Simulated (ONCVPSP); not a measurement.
## iridium (Ir): excitation energies, all-electron against ONCV

Ir, optimised norm-conserving Vanderbilt (ONCV), made with ONCVPSP 4.0.1 (PBE, fully relativistic). Core [Kr] 4d10, reference 4f14 5s2 5p6 5d7 6s1.5 6p0.5. Waves: 5s+6s: rc 1.60 bohr, ncon 5, nbas 9, qcut 8 1/bohr, 2 projectors; 5p+6p: rc 1.75 bohr, ncon 4, nbas 9, qcut 6.8 1/bohr, 2 projectors; 5d: rc 1.55 bohr, ncon 4, nbas 8, qcut 7.1 1/bohr, 2 projectors, debl 1.4 Ha; 4f: rc 0.60 bohr, ncon 4, nbas 9, qcut 28.7 1/bohr, 1 projector. Local part: polynomial inside 0.60 bohr (lpopt 4, dvloc0 3 Ha). Core correction: Teter function, fcfact 2.25, rcfact 1.65.

Open shells are filled in proportion to 2j + 1.

Energies are relative to the spin-unpolarised reference configuration 4f14 5s2 5p6 5d7 6s1.5 6p0.5; without spin polarisation the order of configurations can differ from experiment. Not all tests gave a result: 1 of 4 tests not solved or not reliable.

| valence configuration | charge | ΔE all-electron (eV) | error AE − PS (meV) |
| --- | --- | --- | --- |
| 4f14 5s2 5p6 5d7 6s2 6p0 | 0 | -2.580 | -0.1 |
| 4f14 5s2 5p6 5d7 6s1 6p0 | +1 | 7.309 | -0.2 |
| 4f14 5s2 5p6 5d7 6s0 6p0 | +2 | 24.783 | -2.7 |

Note: ghosts flagged at negative energy: s at -370.5 eV, p3/2 at -23.2 eV; GHOST(+) flagged for p1/2 at 38.5 eV. A true bound ghost makes a file unfit for plane-wave use.

Time and hardware: the ONCVPSP run behind this took 7.3 s of wall time on one thread (processor not recorded). The command was `oncvpspr.x < Ir.dat > Ir.out`.
